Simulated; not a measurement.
Dispersion coefficients C6 (hartree bohr^6) between ground-configuration atoms and ions, from the Casimir-Polder integral (3/pi) of alpha_A(iw) alpha_B(iw). All-electron calculation, scalar-relativistic Kohn-Sham, PBE, spin-polarised, spherical densities, finite nucleus; open shells are filled with parallel spins first (spin-orbit coupling, left out, can overturn this in heavy ions); Fermi nuclear charge, rms radius of each element as measured or else 0.836 A^(1/3) + 0.57 fm. Program: a radial shooting solver on a logarithmic mesh with Libxc functionals. Response by self-consistent Sternheimer equations with the Hartree and adiabatic LDA kernel, the relativistic mass of each level held fixed and spin-orbit coupling left out. For heavy and open-shell atoms this level of theory can miss by tens of per cent.

| C6 | Cf | Cf+ | Cf2+ | Cf3+ | Cf4+ | Cf5+ | Cf6+ |
|---|---|---|---|---|---|---|---|
| Cf | 1862 |  |  |  |  |  |  |
| Cf+ | 913.2 | 468.1 |  |  |  |  |  |
| Cf2+ | 299.5 | 171.8 | 81.05 |  |  |  |  |
| Cf3+ | 225.0 | 132.8 | 66.13 | 54.54 |  |  |  |
| Cf4+ | 181.7 | 109.0 | 56.03 | 46.51 | 39.83 |  |  |
| Cf5+ | 152.3 | 92.36 | 48.49 | 40.43 | 34.74 | 30.37 |  |
| Cf6+ | 131.0 | 80.06 | 42.66 | 35.69 | 30.74 | 26.92 | 23.90 |

Static polarisabilities (bohr^3): Cf ([Rn] 5f10 7s2) 127.1, Cf+ ([Rn] 5f10 7s1) 52.20, Cf2+ ([Rn] 5f10) 11.43, Cf3+ ([Rn] 5f9) 7.655, Cf4+ ([Rn] 5f8) 5.876, Cf5+ ([Rn] 5f7) 4.782, Cf6+ ([Rn] 5f6) 4.037. The combination rule 2 Ca Cb / ((alpha_b/alpha_a) Ca + (alpha_a/alpha_b) Cb) gives 30.63 for Cf6+-Cf4+, against 30.74 from the integral.

Time and hardware: 7 timed runs behind this took 2.2 to 6.4 s of wall time each (median 2.4 s), on one thread (processor not recorded).
